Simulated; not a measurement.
A set of 12 reactions (ligand exchange), with CCSD(T)/CBS values in kJ/mol:

```
                                                                          reaction      ΔE
                            `[NH2][Al]([F])[Br]` + H–F → `[NH2][Al]([F])[F]` + HBr   -18.6
                         `C[SiH2][SiH](F)[SiH3]` + H–F → `C[SiH2][SiH](F)F` + SiH₄  -148.8
                                   `O[SiH](Cl)[GeH3]` + NH₃ → `N[SiH](O)Cl` + GeH₄   -61.7
`CC[SiH2]C` + `[SH][Ti]([Cl])([Cl])[Cl]` → `C[SiH2][S][Ti]([Cl])([Cl])[Cl]` + `CC`   -95.2
           `[AlH2][SiH2][SiH2][GaH2]` + NH₃ → `[NH2][GaH2]` + `[AlH2][SiH2][SiH3]`   -27.2
                                          `P[SiH]1CN1` + HCl → `Cl[SiH]1CN1` + PH₃   -75.9
                        `C=C[SiH2]O[SiH](F)F` + HCl → `C=C[SiH2]Cl` + `O[SiH](F)F`    13.1
                                   `CB(F)[SiH3]` + `OBOCF` → `FCOBO[SiH3]` + `CBF`  -113.6
                                 `CS[SiH2]BCl` + `CCNC` → `CCN(C)BCl` + `CS[SiH3]`  -170.1
                         `C[N](C)[Y]([OH])[OH]` + H–F → `[OH][Y]([OH])[F]` + `CNC`  -132.9
               `[NH]=[V]([NH2])([F])[F]` + NH₃ → `[NH]=[V]([NH2])([NH2])[F]` + H–F    66.8
              `[O]=[Ta]([OH])([OH])[OH]` + NH₃ → `[NH2][Ta](=[O])([OH])[OH]` + H₂O    16.3
```

Gas-phase electronic energies from the program, PBE0-D4/def2-TZVP geometries. CBS: MP2 limit from def2 TZ/QZ plus the TZ coupled-cluster correction, frozen cores. This one scheme is used for every species. Functionals use def2-TZVPP. B3LYP here is the variant with VWN-RPA as its local correlation; programs differ in this. Elements past krypton have def2 core potentials. For Br, Ga, Ge, Ta, Ti, V, Y outer-core shells are correlated without core-valence functions, which leaves a few kJ/mol of doubt a bond. Scalar relativity is left out up to krypton. Each species was taken in one conformer, which may not be the lowest.

Q: Give the mean, mean absolute and largest difference (level minus CCSD(T)/CBS, kJ/mol) for: PBE-D4, PBE0-D4, B3LYP-D4, B2PLYP, PBE, B3LYP, HF/def2-TZVPP, MP2/def2-TZVPP, SCS-MP2/def2-TZVPP, CCSD/def2-TZVPP, CCSD(T)/def2-TZVPP, HF/def2-QZVPP, MP2/def2-QZVPP, HF/CBS(def2). (An estimate is asked.)

A: The calculation gave: 
| level | mean | mean absolute | largest |
| --- | --- | --- | --- |
| PBE-D4 | 8.8 | 10.8 | 26.6 |
| PBE0-D4 | 6.3 | 8.0 | 17.3 |
| B3LYP-D4 | 0.8 | 4.6 | 13.9 |
| B2PLYP | -2.2 | 6.4 | 13.5 |
| PBE | 7.8 | 12.0 | 27.1 |
| B3LYP | -0.7 | 8.4 | 19.7 |
| HF/def2-TZVPP | -7.5 | 16.6 | -33.8 |
| MP2/def2-TZVPP | -2.9 | 5.0 | -10.9 |
| SCS-MP2/def2-TZVPP | -3.7 | 6.2 | -14.2 |
| CCSD/def2-TZVPP | 0.1 | 4.1 | 8.7 |
| CCSD(T)/def2-TZVPP | 0.9 | 2.8 | 7.2 |
| HF/def2-QZVPP | -8.4 | 18.0 | -36.2 |
| MP2/def2-QZVPP | -3.7 | 5.0 | -9.6 |
| HF/CBS(def2) | -8.5 | 18.2 | -36.6 |

The largest T1 diagnostic in the set is 0.031, for `[NH]=[V]([NH2])([NH2])[F]` (customary mark 0.02).

CCSD(T)/CBS is a level of theory with its own doubt, and the functionals carry their triple-zeta basis error, so these figures describe this set and don't rank the functionals.

Wall times of runs on species here (2 to 15 atoms): PBE0-D4/def2-TZVPP single point (41 runs), 0.15 to 20 s each on 2 to 4 threads, plus one NVIDIA H100 GPU for 5 of the runs; PBE-D4/def2-TZVPP single point (41 runs), 0.2 to 20 s each on 2 to 4 threads, plus one NVIDIA H100 GPU for 5 of the runs; CCSD(T)/def2-QZVPP single point (11 runs), 0.75 s to 4.8 min each on 2 to 4 threads, plus one NVIDIA H100 GPU for one of the runs; PBE0-D4/def2-TZVP relaxation (41 runs), 0.65 s to 3.2 min each on 2 to 4 threads, plus one NVIDIA H100 GPU for 5 of the runs; CCSD(T)/def2-TZVPP single point (41 runs), 0.25 s to 6.4 min each on 2 to 4 threads, plus one NVIDIA H100 GPU for 5 of the runs; PBE0-D4/def2-TZVP vibrational analysis (36 runs), 0.8 s to 3.9 min each on 2 to 4 threads, plus one NVIDIA H100 GPU for 2 of the runs. They ran on various AMD EPYC, Arm Neoverse and Intel Xeon processors (where recorded). Some hosts and some GPUs were shared, and the program was a development build.
